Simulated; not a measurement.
Someone proposes this structure and relaxes it. CH4B2, drawn as [H]/B=C\B.

```xyz
7

C      0.1545     0.6706    -0.1072
B     -1.1820    -0.1215    -0.2254
B      1.4318    -0.0090     0.2001
H      0.2394     1.7425    -0.2379
H     -1.7855    -0.2885     0.7947
H     -1.1030    -1.1235    -0.8778
H      2.2448    -0.8707     0.4537
```
Charge 0, spin multiplicity 1.

Method: PBE/def2-TZVP, restricted.

After 17 energy evaluations the energy has fallen by 235.9 kJ/mol and it rearranges. Against the intended bonding: Newly counted as bonds: B2–B3 (2.65 → 1.71 Å), B3–H6 (2.97 → 1.34 Å). The end point (C2v): minimum.

Final geometry:
```xyz
7

C      0.1750     0.9344     0.1327
B     -0.8789    -0.0372    -0.0154
B      0.8065    -0.3495    -0.0395
H      0.3719     1.9857     0.2822
H     -2.0361    -0.3168    -0.0679
H     -0.2233    -1.1919    -0.1694
H      1.7848    -1.0248    -0.1224
```

Bonds are judged by distance (1.2 times the sum of covalent radii, 1.32 for bridging hydrogen, 1.5 where pieces are held stiffly; atoms across a flat four-ring of two O, N, S or halogen bridges, and doubly bridged s-block atoms, are not joined).
